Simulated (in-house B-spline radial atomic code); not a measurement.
Og. Computed with a B-spline radial atomic code. Model: all-electron spherical atom, spin shells full or empty, radial basis limit, no spin-orbit coupling, Breit or QED, empty-state partial waves extrapolated as (l+1/2)^-4, RPA, G0W0 and static COHSEX of the highest shell as one setting changes (uncorrelated shells keep exact exchange).

Empty levels are discrete states of a finite basis, so the steps are uneven.

Without the two-electron picture change, core correlation of heavy ions comes too large.

Given: element Og; charge 0; filled core Rn; hamiltonian one-electron scalar X2C; mean-field start r2SCAN; highest l of empty states 9; nuclear rms radius 6.1352 fm; lowest nl shells left uncorrelated 17; highest mean-field shell 7p; box radius 40 bohr.

Shell: 5f 7 7, 6d 5 5, 7s 1 1, 7p 3 3 (electrons up and down).

| highest empty level kept (hartree) | RPA correlation energy (hartree) | G0W0 level (eV) | G0W0 minus most complete (meV) | COHSEX level (eV) | linearised minus solved G0W0 (meV) |
| --- | --- | --- | --- | --- | --- |
| 1 | -0.1512 | -10.279 | 567.4 | -11.282 | -32 |
| 2 | ? | ? | ? | ? | ? |
| 3.5 | -0.22899 | -10.668 | 178.7 | -12.29 | -42.5 |
| 6 | -0.24751 | -10.766 | 80.6 | -12.564 | -45.7 |
| 10 | ? | ? | ? | ? | ? |
| 18 | -0.2618 | -10.841 | 5.5 | -12.769 | -48.3 |
| 30 | -0.26269 | -10.845 | 1.7 | -12.781 | -48.5 |
| 60 | -0.26297 | -10.846 | 0.5 | -12.785 | -48.5 |
| 120 | -0.26306 | -10.847 | 0.1 | -12.787 | -48.5 |
| 250 | -0.26308 | -10.847 | 0 | -12.788 | -48.5 |
| 600 | -0.26308 | -10.847 | 0 | -12.788 | -48.5 |
| 2000 | -0.26308 | -10.847 | 0 | -12.788 | -48.5 |

(1) What follows for highest empty level kept = 10?

(2) What follows for highest empty level kept = 2?

Results:

(1) RPA correlation energy -0.25733 hartree; G0W0 level -10.82 eV; G0W0 minus most complete 27 meV; COHSEX level -12.711 eV; linearised minus solved G0W0 -47.6 meV.

(2) RPA correlation energy -0.19673 hartree; G0W0 level -10.502 eV; G0W0 minus most complete 344.4 meV; COHSEX level -11.832 eV; linearised minus solved G0W0 -37.6 meV.

Timing: 12 timed runs behind this took 0.7 to 0.8 s of wall time each (median 0.7 s), on one thread of Intel Xeon 6975P-C (Granite Rapids). The hosts were shared with other jobs, which can slow a run.
